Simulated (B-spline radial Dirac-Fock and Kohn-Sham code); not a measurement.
Compton profile of Pa⁵⁹⁺

System: Pa⁵⁹⁺ in the configuration [Ar] 3d10 4s2 4p2.

The computed values come from a radial atomic solver: the impulse approximation on Dirac-Fock densities. pz is in atomic units of momentum; subshell profiles are per electron, for a selection of subshells; open shells are spread over both j values by their weights.

```
 pz   J total   J 4s1/2   J 4p1/2   J 4p3/2
  0     1.054    0.0972    0.0619    0.0658
0.5     1.051    0.0958    0.0619    0.0658
0.6     1.050    0.0952    0.0619    0.0658
0.8     1.046    0.0937    0.0619    0.0658
  1     1.041    0.0919    0.0619    0.0658
1.2     1.036    0.0896    0.0618    0.0657
1.4     1.030    0.0871    0.0617    0.0656
1.6     1.022    0.0842    0.0616    0.0654
1.8     1.014    0.0811    0.0614    0.0652
  2     1.005    0.0777    0.0612    0.0649
2.5    0.9803    0.0686    0.0603    0.0636
  3    0.9519    0.0591    0.0588    0.0616
  4    0.8892    0.0411    0.0537    0.0550
  5    0.8249    0.0271    0.0460    0.0454
  7    0.7110    0.0147    0.0273    0.0243
 10    0.5811    0.0132   0.00924   0.00849
 15    0.3927   0.00512   0.00608   0.00660
 20    0.2500   0.00163   0.00351   0.00273
 30    0.1102   0.00111  0.000472  0.000542
 40   0.05493  0.000288  0.000381  0.000470
 60   0.01859  4.86e-05  0.000183  0.000138
100  0.004454  2.95e-05  2.40e-05  9.75e-06
```

J(0) = 1.054. The 4s1/2 subshell gives the largest part, 18 %.

Mean momentum ⟨p⟩ by subshell (a.u.): 1s1/2 109, 2s1/2 38.9, 2p1/2 50.4, 2p3/2 40.9, 3s1/2 19.8, 3p1/2 23.4, 3p3/2 20.7, 3d3/2 24.7, 3d5/2 23.9, 4s1/2 12.3, 4p1/2 13.9, 4p3/2 12.8.
